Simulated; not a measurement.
The cluster Si₄C₄⁻ (the lowest doublet isomer of a short search), 8 atoms. Hardware: 4 threads of Arm Neoverse V2 on a shared host.

Correlated methods freeze 24 core orbitals. In CCSD on the charge -1 doublet the largest single amplitude is 0.20, so its Hartree–Fock determinant may place the open shell otherwise than the density functionals do.

Q: How many basis functions does each of these runs have, and roughly what does it cost? MP2/def2-TZVPD, charge -1 doublet, energy, from earlier orbitals; r2SCAN0-D4/def2-TZVPD, charge -1 doublet, energy, from earlier orbitals; CCSD(T)/def2-SVPD, charge -1 doublet, energy, from earlier orbitals; HSE06-D4/def2-TZVPD, charge -1 doublet, energy, from earlier orbitals; CCSD(T)/def2-SVPD, charge 0 singlet at the geometry of the charge -1 doublet, energy, from earlier orbitals; B3LYP-D4/6-31G, charge -1 doublet, energy; PBE-D4/def2-TZVPD, charge -1 doublet, energy and forces, from earlier orbitals; PBE0-D4/def2-SVPD, charge -1 doublet, energy, from earlier orbitals; HF/6-31G, charge -1 doublet, energy; ωB97M-V/def2-TZVPD, charge 0 singlet at the geometry of the charge -1 doublet, energy, from earlier orbitals; RPA@PBE/def2-TZVPD, charge -1 doublet, energy, from earlier orbitals; r2SCAN-D4/def2-SVPD, charge -1 doublet, relaxation, 22 steps.

A: Other jobs shared the machine, so times can vary by a factor of up to 3. A dash marks memory too small to be measured apart from the calling script's.

| run | functions | fitting or Cholesky vectors | wall time | peak host memory (GiB) |
| --- | --- | --- | --- | --- |
| HF/6-31G, charge -1 doublet, energy | 88 | 1068 | 2.7 s | – |
| B3LYP-D4/6-31G, charge -1 doublet, energy | 88 | 1068 | 3.1 s | – |
| PBE0-D4/def2-SVPD, charge -1 doublet, energy, from earlier orbitals | 176 | 1656 | 10 s | 0.82 |
| PBE-D4/def2-TZVPD, charge -1 doublet, energy and forces, from earlier orbitals | 320 | 1796 | 14 s | 0.73 |
| RPA@PBE/def2-TZVPD, charge -1 doublet, energy, from earlier orbitals | 320 | 1963 | 19 s | 1.4 |
| HSE06-D4/def2-TZVPD, charge -1 doublet, energy, from earlier orbitals | 320 | 1880 | 31 s | 1.6 |
| CCSD(T)/def2-SVPD, charge 0 singlet at the geometry of the charge -1 doublet, energy, from earlier orbitals | 176 | 1732 | 81 s | 1.7 |
| MP2/def2-TZVPD, charge -1 doublet, energy, from earlier orbitals | 320 | 1963 | 82 s | 1.8 |
| ωB97M-V/def2-TZVPD, charge 0 singlet at the geometry of the charge -1 doublet, energy, from earlier orbitals | 320 | 1832 | 95 s | 1.7 |
| r2SCAN-D4/def2-SVPD, charge -1 doublet, relaxation, 22 steps | 176 | 1588 | 2.7 min | – |
| CCSD(T)/def2-SVPD, charge -1 doublet, energy, from earlier orbitals | 176 | 1732 | 3.1 min | 4.1 |
| r2SCAN0-D4/def2-TZVPD, charge -1 doublet, energy, from earlier orbitals | 320 | 1880 | 3.4 min | 1.7 |
